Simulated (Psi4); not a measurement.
The aim was a calculation of H$_{3}$Ga, singlet, geometry from GFN2-xTB (such geometries of metal compounds can be far from the true shape) with Psi4 with HF/def2-SV(P).

Input for Psi4:
```
memory 2 GB

molecule {
0 1
  Ga    0.00000000   -0.00000000    0.00000000
  H     0.66218224   -0.42756453    1.35383279
  H    -0.30059287    1.51137788   -0.28202977
  H    -0.36158937   -1.08381336   -1.07180302
}

set basis def2-sv(p)
set scf_type conv

energy('scf')
print_variables()
```

Output, abridged:

```
Traceback (most recent call last):
  File "psi4", line 375, in <module>
  File "<string>", line 24, in <module>

RuntimeError:
Fatal Error: CONV is not a valid choice
The most recent 5 function calls were:

psi::PsiException::PsiException(std::__cxx11::basic_string<char, std::char_traits<char>, std::allocator<char> >, char const*, int)
psi::Data::assign(std::__cxx11::basic_string<char, std::char_traits<char>, std::allocator<char> >)
psi::Options::set_global_str(std::__cxx11::basic_string<char, std::char_traits<char>, std::allocator<char> > const&, std::__cxx11::basic_string<char, std::char_traits<char>, std::allocator<char> > const&)

Printing out the relevant lines from the Psithon --> Python processed input file:
      H    -0.30059287    1.51137788   -0.28202977
      H    -0.36158937   -1.08381336   -1.07180302
    """)
    core.IO.set_default_namespace("")
    core.set_global_option("BASIS", "def2-sv(p)")
--> core.set_global_option("SCF_TYPE", "conv")
    energy('scf')
    print_variables()

!----------------------------------------------------------------------------------!
!                                                                                  !
! Fatal Error: CONV is not a valid choice                                          !
! The most recent 5 function calls were:                                           !
! psi::PsiException::PsiException(std::__cxx11::basic_string<char,                 !
!     std::char_traits<char>, std::allocator<char> >, char const*, int)            !
! psi::Data::assign(std::__cxx11::basic_string<char, std::char_traits<char>,       !
!     std::allocator<char> >)                                                      !
! psi::Options::set_global_str(std::__cxx11::basic_string<char,                    !
!     std::char_traits<char>, std::allocator<char> > const&,                       !
!     std::__cxx11::basic_string<char, std::char_traits<char>,                     !
!     std::allocator<char> > const&)                                               !
!                                                                                  !
!----------------------------------------------------------------------------------!
```

Problem. What went wrong, and how is it mended?

Solution. scf_type has a value that isn't offered. The program stops before any SCF cycle: `Fatal Error: CONV is not a valid choice`. Mend: df, pk, direct or cd, or the default.
```diff
 set basis def2-sv(p)
-set scf_type conv
```
The mended run converges to -1924.70843 Eh.
